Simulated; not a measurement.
Abridged output of a molecular run:

```
Functional definition: HF
1613 factors; integrals over basis functions are off by at most 1.1e-3 eV
mean field evaluation 1: about -20600.5464 eV, gradient 3.2e1 eV
mean field evaluation 2: about -20600.8252 eV, gradient 3.2e1 eV
mean field evaluation 4: about -20603.9552 eV, gradient 4.4e0 eV
mean field evaluation 8: about -20604.0270 eV, gradient 2.8e-1 eV
mean field -20604.02755029 eV, -757.1840465616 hartree, gradient 5.0e-6 eV, S^2 0.000000; 0 other end points of the search recorded, 0 dependent functions left out
13 core orbitals not correlated: weight in the atoms' cores, before any rotation towards them, 1.000 or more for the frozen orbitals, at most 0.000 for the correlated occupied ones
reference -20604.02755029 eV, -757.1840465616 hartree; 15, 15 occupied and 247, 247 virtual orbitals, 1613 factors
second order -22.32196347 eV of doubles, -0.00000000 eV of singles
cycle   1  -23.00466542 eV  change   -6.8e-1 eV  update   1.1e-1
cycle   2  -23.64835556 eV  change   -6.4e-1 eV  update   3.6e-2
cycle   3  -23.79801555 eV  change   -1.5e-1 eV  update   1.9e-2
cycle   4  -23.78766088 eV  change    1.0e-2 eV  update   4.8e-3
cycle   5  -23.78473977 eV  change    2.9e-3 eV  update   2.0e-3
cycle   6  -23.78552350 eV  change   -7.8e-4 eV  update   5.4e-4
cycle   7  -23.78532743 eV  change    2.0e-4 eV  update   1.6e-4
cycle   8  -23.78526771 eV  change    6.0e-5 eV  update   5.3e-5
cycle   9  -23.78528542 eV  change   -1.8e-5 eV  update   2.0e-5
perturbative correction -0.92270714 eV, -0.0339088619 hartree
Total energy: -20628.73554285 eV, -758.0920485404 hartree
```

Its atoms:

```xyz
12

F     1.9766    0.3741    1.6909
C     1.5543   -0.0249    0.4858
C     0.2835    0.0026    0.1096
Si   -0.0857   -0.5973   -1.6116
Si   -1.0940    0.6051    1.2152
H     2.3959   -0.3638   -0.1139
H    -0.7349    0.4785   -2.4059
H    -1.0136   -1.7578   -1.5681
H     1.1839   -1.0029   -2.2727
H    -1.7513    1.7710    0.5677
H    -2.1065   -0.4764    1.3425
H    -0.6082    0.9920    2.5606
```

Question: Which basis set was used?
A. def2-QZVPP
B. def2-SVP
C. def2-TZVPP
D. cc-pV(Q+d)Z

Answer: C. It gives 275 functions.

Question: Write the keys of the input that set method, charge and spin (a neutral closed shell needs none for the last two).

Answer: 
```yaml
correlation: {method: ccsd_t}
```

Wall times of runs on this molecule (12 atoms): CCSD(T)/def2-SVP single point, 6 s; CCSD(T)/def2-TZVPP single point, 3.3 min. They ran on 4 threads of Arm Neoverse V1. The hosts were shared with other jobs. The program was a development build.
